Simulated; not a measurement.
Task: The mean radii <r> (bohr) of the occupied orbitals of an atom or ion are listed with their occupations. Method: scalar-relativistic Kohn-Sham, PBE, spin-polarised, spherical densities, finite nucleus; Fermi nuclear charge, rms radius of each element as measured or else 0.836 A^(1/3) + 0.57 fm; computed with a radial shooting solver on a logarithmic mesh with Libxc functionals.

| orbital | occ. | <r> |
|---|---|---|
| 1s | 2 | 0.01161 |
| 2s | 2 | 0.04870 |
| 2p | 6 | 0.04691 |
| 3s | 2 | 0.1261 |
| 3p | 6 | 0.1329 |
| 3d | 10 | 0.1216 |
| 4s | 2 | 0.2703 |
| 4p | 6 | 0.2959 |
| 4d | 10 | 0.3056 |
| 4f | 14 | 0.2945 |
| 5s | 2 | 0.5456 |
| 5p | 6 | 0.6212 |
| 5d | 10 | 0.7160 |
| 6s | 2 | 1.206 |
| 6p | 6 | 1.565 |
| 5f | 14 | 1.059 |
| 7s | 2 | 3.772 |

Name the element and its charge. Open shells, if any, are filled with parallel spins first.

Result: Z = 102, nobelium, charge 0: No in [Rn] 5f14 7s2. The 1s radius gives Z: for a bare nucleus <r> = (2 gamma + 1)/(2Z) with gamma = sqrt(1 - (Z/c)^2), 0.01145 bohr for Z = 102, and screening makes it slightly larger (0.01161 here). The occupations add up to 102, and the charge is Z minus that.

Timing: the calculation behind this needed 7.4 s of wall time on one thread (processor not recorded).
